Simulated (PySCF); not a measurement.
**A series of derivatives of CSC1=C(F)C1**

Parent skeleton `[CH3:1][S:2][C:3]1=[C:4]([F:5])[CH2:6]1`; one hydrogen on atom 1 is replaced by X. Hydrogens on one atom are averaged.

- structure optimised with GFN2-xTB
- NMR shieldings at PBE0/pcSseg-1/GIAO
- program: PySCF 2.14
- single conformer, no solvent model, non-relativistic, rapidly exchanging positions averaged

References, each an isolated molecule treated in the same way: TMS for 13C (σref 186.93) and 1H (σref 31.72); 33S (σref 503.73) against CS2; CFCl3 for 19F (σref 170.95).

Parent (X = H): C1 22.6, S2 -12.6, C3 86.7, C4 153.7, F5 -169.1, C6 28.3, H(C1) 2.49, H(C6) 2.33 ppm. Effects are Δδ = δ(X) − δ(H), positive for deshielding.

Order these by the shift of C1, most shielded first.
A. X = OCH3
B. X = OC2H5
C. X = COCH3
D. X = COOH
E. X = F

Results:

D (+16.1 ppm), C (+26.8 ppm), B (+56.2 ppm), A (+61.6 ppm), E (+71.4 ppm).

Unscaled 19F shifts against computed CFCl3 carry errors that often reach 10 to 50 ppm.

Time and hardware: 7 timed runs behind this (PBE0/pcSseg-1 NMR shielding; inputs of 11 to 18 atoms) took 16 to 58 s of wall time each (median 29 s), on one thread of Arm Neoverse N1 or Arm Neoverse V2. The hosts were shared with other jobs.
